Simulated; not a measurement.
Consider the formal exchange of groups at a C–In bond: `[CH3][In]([OH])[OH]` + `N[SiH](F)Cl` → `C[Si](N)(F)Cl` + `[OH][InH][OH]`.

Calculated with an electronic-structure code (gas phase, PBE0-D4/def2-TZVP geometries, no zero-point term in ΔE). CCSD(T)/CBS is the MP2 limit (def2-TZVPP, def2-QZVPP) plus CCSD(T) − MP2 in def2-TZVPP, frozen cores. DFT in def2-TZVPP. HSE06 is defined as in plane-wave codes. Elements past krypton have def2 core potentials. For In outer-core shells are correlated without core-valence functions, which leaves a few kJ/mol of doubt a bond. Each species was taken in one conformer, which may not be the lowest.

`[CH3][In]([OH])[OH]`:

Cartesian coordinates in Å:
```
C -0.779 0.037 1.453
In 0.122 -0.078 -0.470
O -0.700 -0.942 -2.052
O 1.889 0.618 -1.073
H -0.089 -0.339 2.208
H -1.021 1.076 1.680
H -1.692 -0.557 1.462
H -0.124 -0.879 -2.818
H 2.393 1.065 -0.390
```

`N[SiH](F)Cl`:

Z-matrix (Å, degrees):
```
Si
F 1 1.593
Cl 1 2.039 2 105.8
N 1 1.685 2 114.5 3 -118.7
H 1 1.471 2 106.2 3 118.7
H 4 1.006 1 122.2 2 81.4
H 4 1.006 1 121.7 2 -76.3
```

`C[Si](N)(F)Cl`:

Cartesian coordinates in Å:
```
C -1.408 -0.151 -0.087
Si 0.312 0.511 -0.091
N 1.453 -0.676 0.297
F 0.341 1.765 0.901
Cl 0.848 1.266 -1.918
H -1.521 -0.934 -0.838
H -2.123 0.646 -0.299
H -1.652 -0.571 0.893
H 2.424 -0.568 0.053
H 1.327 -1.287 1.087
```

`[OH][InH][OH]`:

Z-matrix (Å, degrees):
```
In
O 1 1.973
O 1 1.985 2 106.6
H 1 1.692 2 125.3 3 -180.0
H 2 0.961 1 111.0 3 0.1
H 3 0.959 1 114.5 2 -179.9
```

```json
{"level": "PBE-D4", "ΔE (kJ/mol)": "-27.8", "difference from CCSD(T)/CBS": "-6.1"}
{"level": "revPBE-D4", "ΔE (kJ/mol)": "-31.0", "difference from CCSD(T)/CBS": "-9.3"}
{"level": "HSE06-D4", "ΔE (kJ/mol)": "-30.0", "difference from CCSD(T)/CBS": "-8.3"}
{"level": "BHLYP-D4", "ΔE (kJ/mol)": "-29.7", "difference from CCSD(T)/CBS": "-8.0"}
{"level": "PBE-QIDH", "ΔE (kJ/mol)": "-26.5", "difference from CCSD(T)/CBS": "-4.8"}
{"level": "BLYP", "ΔE (kJ/mol)": "-18.7", "difference from CCSD(T)/CBS": "3.0"}
{"level": "r2SCAN", "ΔE (kJ/mol)": "-30.6", "difference from CCSD(T)/CBS": "-8.9"}
{"level": "MP2/def2-SVP", "ΔE (kJ/mol)": "-23.2", "difference from CCSD(T)/CBS": "-1.5"}
{"level": "HF/def2-TZVPP", "ΔE (kJ/mol)": "-28.1", "difference from CCSD(T)/CBS": "-6.4"}
{"level": "SCS-MP2/def2-QZVPP", "ΔE (kJ/mol)": "-18.1", "difference from CCSD(T)/CBS": "3.6"}
{"level": "CCSD(T)/CBS", "ΔE (kJ/mol)": "-21.7", "difference from CCSD(T)/CBS": "0"}
```

Largest T1 diagnostic among the species: 0.017.

The D4 term adds −5.1 kJ/mol with B3LYP and −2.7 kJ/mol with PBE0; it sums over pairs of atoms, weighted by their polarisabilities, and B3LYP, whose exchange is more repulsive, gets the larger term. From PBE to PBE0 (25 % exact exchange), in def2-TZVPP and without D4, ΔE moves by −3.0 kJ/mol.

B3LYP here is the variant with VWN-RPA as its local correlation; programs differ in this.

CCSD(T)/CBS has its own doubt, a few kJ/mol and more with outer-core shells, so smaller differences from it don't rank the levels.

Wall times of runs on species here (6 to 10 atoms): PBE-D4/def2-TZVPP single point (4 runs), 2.2 to 4.1 s each on 2 to 4 threads; BHLYP-D4/def2-TZVPP single point (4 runs), 2.5 to 4.8 s each on 2 to 4 threads; CCSD(T)/def2-SVP single point (4 runs), 3.4 to 5 s each on 2 to 4 threads; CCSD(T)/def2-QZVPP single point, 6.5 s on one NVIDIA H100 GPU, with 2 threads; PBE0-D4/def2-TZVP relaxation (4 runs), 28 to 86 s each on 2 to 4 threads; PBE0-D4/def2-TZVP vibrational analysis (4 runs), 1.7 to 3.4 min each on 2 to 4 threads. The processor wasn't recorded. Some GPUs were shared with other jobs. The program was a development build.
